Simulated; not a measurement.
Input (B3LYP-D3(BJ)/def2-TZVP):

Input:
```yaml
crystal:
  periodic: [false, false, false]
  atoms:
    - {symbol: Ga, position_ang: [-0.92739539, -0.89421040, -0.84535226]}
    - {symbol: O, position_ang: [0.17848903, 0.19045243, 0.18995767]}
    - {symbol: H, position_ang: [0.73637012, 0.77055384, 0.69892199]}
basis:
  gaussian:
    orbitals: def2-TZVP
hamiltonian:
  xc: b3lyp
  dispersion: d3bj
total_charge: -1
magnetization: {spin_polarized: true, initial_magnetization: 1}
relax: {f_tol: 0.002, max_steps: 150}
```

End of the output:

```
the calculation of the forces begins
reference -54444.03465508 eV, -2000.7813700821 hartree; 21, 20 occupied and 64, 65 virtual orbitals, 598 factors
relax step  12: F+E_penalty+E_count = -54444.09290533 eV  Δ(F+E_penalty+E_count) = -2.437e-5 eV  max|allowed force component| = 1.322e-4 eV/Å  Δτ_max = 0.0012 Å  (34 SCF iters, accepted)
integrals: 0.02 GiB planned
598 factors; their error is unknown
mean field: 0.30 GiB planned
mean field evaluation 224: about -54444.0345 eV, gradient 2.0e-3 eV
mean field -54444.03447564 eV, -2000.7813634877 hartree, gradient 8.6e-6 eV, S^2 0.753387; 5 other end points of the search recorded, 0 dependent functions left out
the calculation of the forces begins
reference -54444.03465508 eV, -2000.7813700821 hartree; 21, 20 occupied and 64, 65 virtual orbitals, 598 factors
Total energy: -54444.09308477 eV, -2000.7835173337 hartree
Atom 0 at    -0.876564    -0.627975    -0.885263 Å, force     0.000018    -0.000009     0.000028 eV/Å
Atom 1 at     0.345367    -0.120129     0.537963 Å, force    -0.000065    -0.000123    -0.000036 eV/Å
Atom 2 at     0.518661     0.814900     0.390828 Å, force     0.000046     0.000132     0.000008 eV/Å
Dipole moment:     0.034597     0.229516    -0.046700 e Å
```
